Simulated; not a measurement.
Computed with an electronic-structure code on PBE0-D4/def2-TZVP structures; ΔE is electronic, products minus reactants. CCSD(T)/CBS adds triple-zeta CCSD(T) − MP2 to the extrapolated MP2 energy (def2 sets, frozen cores). This one scheme is used for every species. DFT in def2-TZVPP. Scalar relativity is left out up to krypton. Each species was taken in one conformer, which may not be the lowest.

Consider the substitution at a C–Cl bond: `[F][Zn][CH2]Cl` + NH₃ → `N[CH2][Zn][F]` + HCl.

```json
{"species": "`[F][Zn][CH2]Cl`", "ωB97M-V energy (Eh)": "-2378.68671"}
{"species": "NH₃", "ωB97M-V energy (Eh)": "-56.55141"}
{"species": "`N[CH2][Zn][F]`", "ωB97M-V energy (Eh)": "-1974.43923"}
{"species": "HCl", "ωB97M-V energy (Eh)": "-460.79014"}
```

**Question.** Work out ΔE.

**Answer.** ΔE = (-1974.43923) + (-460.79014) − (-2378.68671) − (-56.55141) = 0.00875 Eh = +5.5 kcal/mol. CCSD(T)/CBS gives +6.1 kcal/mol.

Largest T1 diagnostic among the species: 0.015.

In def2-TZVPP, CCSD(T) changes the Hartree–Fock value by −1.1 kcal/mol (the triples alone add +0.2 kcal/mol) and MP2 changes it by −0.7 kcal/mol.

Wall-clock times of runs on species here (2 to 8 atoms): CCSD(T)/def2-TZVPP single point (2 runs), 0.25 to 1.6 s each on 2 threads; PBE0-D4/def2-TZVP relaxation (4 runs), 0.65 to 17 s each on 2 to 4 threads. They ran on AMD EPYC 7R13 or Arm Neoverse V1 (where recorded). Some hosts were shared, so the times are rough. The program was a development build.
